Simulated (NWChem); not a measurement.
Molecule: AlNH5Cl; SMILES of its parts N.[AlH2][Cl]

```xyz
8

Al    -0.8194    -0.4295     0.0000
H     -1.4911    -0.8317     1.3903
H     -1.4911    -0.8317    -1.3903
Cl     0.2583     1.4377     0.0000
N      0.8315    -1.6565     0.0000
H      1.4117    -1.4738    -0.8213
H      0.5990    -2.6514     0.0000
H      1.4117    -1.4738     0.8213
```
Atoms are numbered in this order, from 1.

Program: NWChem. Pople sets run with spherical d functions. Medium grid unless said otherwise, to which SCAN and Minnesota functionals are sensitive. Structure relaxed at the PBE0/def2-SVP level. B3LYP is NWChem's, with the RPA form of VWN correlation. Total energies of different functionals are on different scales.

| level | energy (Ha) | highest occupied level (eV) | orbital gap (eV) | dipole (D) |
|---|---|---|---|---|
| B3LYP/6-31G* | -760.4815 | -7.22 | 7.04 | 6.30 |
| PBE/6-31G* | -760.0300 | -6.14 | 5.42 | 6.26 |
| MN15-L/6-31G* | -760.2533 | -6.80 | 6.42 | 6.36 |
| B97-D/6-31G* | -760.4215 | -6.16 | 5.57 | 6.27 |
| M05-2X/6-31G* | -760.4116 | -8.69 | 9.71 | 6.43 |
| BHandHLYP/6-31G* | -760.4112 | -8.68 | 9.51 | 6.37 |
| LDA (Slater exchange, VWN5)/6-31G* | -757.4006 | -6.16 | 5.29 | 6.32 |
